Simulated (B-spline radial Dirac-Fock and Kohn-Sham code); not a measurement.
# Energy-loss ionisation edge M2 (3p1/2) of Ra

System: neutral radium, 1s2 2s2 2p6 3s2 3p6 3d10 4s2 4p6 4d10 4f14 5s2 5p6 5d10 6s2 6p6 7s2. These are calculated numbers from a radial finite-basis atomic code; the model is the first Born approximation with generalised oscillator strengths from a Dirac-Hartree-Slater potential (longitudinal and transverse terms; continuum final states only, so no white lines or fine structure). The edge is taken at 4490.0 eV (tabulated value).

The run's input, task.json:

```json
{"items": [{
  "Z": 88,
  "q": 0,
  "cfg": [[1, 0, 2], [2, 0, 2], [2, 1, 6], [3, 0, 2], [3, 1, 6], [3, 2, 10], [4, 0, 2], [4, 1, 6], [4, 2, 10], [4, 3, 14], [5, 0, 2], [5, 1, 6], [5, 2, 10], [6, 0, 2], [6, 1, 6], [7, 0, 2]],
  "A": 226,
  "rrms": 5.7211,
  "do": "eels",
  "beams": [[80, 5], [80, 10], [80, 20], [80, 50], [100, 20], [100, 50], [120, 5], [120, 20], [120, 100], [200, 5], [200, 50], [300, 5], [300, 20], [300, 50]],
  "edges": {"M2": 4490.0}
}]}
```

Command: `python xray2_run.py task.json out`

Generalised oscillator strength df/dE of the whole subshell in 10⁻³ per eV, against momentum transfer:

```csv
q (1/a₀),3 eV above,40 eV above,50 eV above,125 eV above
0.0400,0.220,0.208,0.209,0.207
0.0527,0.220,0.208,0.209,0.207
0.0695,0.220,0.208,0.209,0.207
0.0916,0.220,0.208,0.209,0.207
0.121,0.220,0.208,0.209,0.207
0.159,0.220,0.209,0.209,0.208
0.210,0.220,0.209,0.209,0.208
0.277,0.220,0.209,0.209,0.208
0.365,0.220,0.209,0.210,0.208
0.481,0.220,0.209,0.210,0.208
0.634,0.221,0.209,0.210,0.208
0.836,0.222,0.210,0.211,0.209
1.10,0.225,0.211,0.212,0.210
1.45,0.228,0.214,0.214,0.211
1.91,0.234,0.217,0.218,0.214
2.52,0.244,0.223,0.223,0.219
3.33,0.261,0.233,0.233,0.226
4.39,0.286,0.249,0.247,0.238
5.78,0.321,0.269,0.266,0.254
7.62,0.357,0.290,0.286,0.271
10.0,0.374,0.297,0.292,0.277
13.2,0.335,0.263,0.259,0.248
17.5,0.228,0.179,0.177,0.172
23.0,0.105,0.0821,0.0814,0.0804
30.3,0.0299,0.0227,0.0225,0.0225
40.0,0.00493,0.00378,0.00377,0.00380
```

As q goes to zero the values tend to the optical oscillator strength. At 125 eV above the edge the largest value on this grid is at q = 10.0 per a₀; a free electron at rest would take up the loss of 4615 eV at q = 18.4 per a₀, where the Bethe ridge forms once the loss is well above the edge energy.
